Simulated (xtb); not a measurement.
Harmonic IR lines of one isomer of CHAlN, unscaled. Method: GFN2-xTB (xtb).

wavenumber (cm⁻¹): 131 (w), 639 (w), 954 (vs), 2127 (m)

Question: Say which structure gives these lines.
(A) `[C-]#[N+][AlH-]`
(B) `N#[C][AlH-]`

Answer: B, `N#[C][AlH-]`
